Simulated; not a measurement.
Calculated with an electronic-structure code (gas phase, PBE0-D4/def2-TZVP geometries, no zero-point term in ΔE). CCSD(T)/CBS is the MP2 limit (def2-TZVPP, def2-QZVPP) plus CCSD(T) − MP2 in def2-TZVPP, frozen cores. This one scheme is used for every species. Functionals use def2-TZVPP. B3LYP here is the variant with VWN-RPA as its local correlation; programs differ in this. Each species was taken in one conformer, which may not be the lowest. Close contacts that the SMILES don't draw, and that count in the energies: Al···S 2.63 Å in `C[SiH](S)[AlH][OH]`.

Reaction (formal hydrolysis of the Si–Al bond): `C[SiH](S)[AlH][OH]` + H₂O → `C[SiH](O)S` + `[OH][AlH2]`

`C[SiH](S)[AlH][OH]`:

Cartesian coordinates in Å:
```
C -1.898 0.228 1.114
Si -0.716 0.296 -0.337
S 1.112 1.499 0.252
Al 1.291 -0.917 -0.757
O 1.874 -0.920 -2.357
H -1.456 -0.309 1.955
H -2.177 1.232 1.440
H -2.807 -0.303 0.818
H -1.270 1.173 -1.406
H 1.270 0.882 1.437
H 1.999 -1.716 0.418
H 2.776 -1.146 -2.577
```

H₂O:

Cartesian coordinates in Å:
```
O 0.388 0.031 -0.008
H -0.161 -0.251 0.727
H -0.227 0.221 -0.719
```

`C[SiH](O)S`:

```xyz
10

C    -0.928    0.075    1.018
Si   -0.056    0.031   -0.615
O     0.456   -1.522   -0.808
S     1.561    1.428   -0.741
H    -1.339    1.069    1.207
H    -1.745   -0.650    1.030
H    -0.240   -0.175    1.830
H    -0.931    0.465   -1.736
H     1.041   -1.695   -1.548
H     2.181    0.975    0.363
```

`[OH][AlH2]`:

```xyz
5

O     0.187   -0.818    0.881
Al    0.081    0.435   -0.256
H    -0.367   -1.597    0.859
H    -0.980    0.342   -1.430
H     1.080    1.638   -0.053
```

**Question.** Is it downhill or uphill in electronic energy at CCSD(T)/CBS, and by how much? (Estimate.)

**Answer.** The calculation gave: Downhill: ΔE = -1.12 eV.

**Question.** What do these levels give: PBE-D4, PBE0-D4, B3LYP-D4, ωB97M-V, PBE, r2SCAN, PBE0, HF/def2-TZVPP, MP2/def2-TZVPP, SCS-MP2/def2-TZVPP, CCSD(T)/def2-TZVPP, SCS-MP2/def2-QZVPP? (Estimate.)

**Answer.** The calculation gave: PBE-D4 -0.86, PBE0-D4 -0.94, B3LYP-D4 -1.17, ωB97M-V -1.20, PBE -0.91, r2SCAN -1.09, PBE0 -0.99, HF/def2-TZVPP -1.57, MP2/def2-TZVPP -1.19, SCS-MP2/def2-TZVPP -1.27, CCSD(T)/def2-TZVPP -1.14, SCS-MP2/def2-QZVPP -1.26 eV.

Largest T1 diagnostic among the species: 0.012.

The D4 term adds +0.08 eV with B3LYP and +0.04 eV with PBE0; it sums over pairs of atoms, weighted by their polarisabilities, and B3LYP, whose exchange is more repulsive, gets the larger term. From PBE to PBE0 (25 % exact exchange), in def2-TZVPP and without D4, ΔE moves by −0.08 eV. In def2-TZVPP, CCSD(T) changes the Hartree–Fock value by +0.43 eV (the triples alone add +0.07 eV) and MP2 changes it by +0.37 eV.

Wall times of runs on species here (3 to 12 atoms): B97M-V/def2-TZVPP single point (3 runs), 0.55 to 12 s each on 2 threads; PBE0-D4/def2-TZVPP single point (4 runs), 0.2 to 4.2 s each on 2 to 4 threads; wB97M-V/def2-TZVPP single point (4 runs), 0.55 to 16 s each on 2 to 4 threads; CCSD(T)/def2-QZVPP single point (2 runs), 1.4 to 30 s each on 2 threads; PBE0-D4/def2-TZVP vibrational analysis (3 runs), 0.8 s to 2.5 min each on 2 threads; CCSD(T)/def2-TZVPP single point (4 runs), 0.3 s to 3.7 min each on 2 to 4 threads. The processor was Arm Neoverse V2 (where recorded). Some hosts were shared with other jobs. The program was a development build.
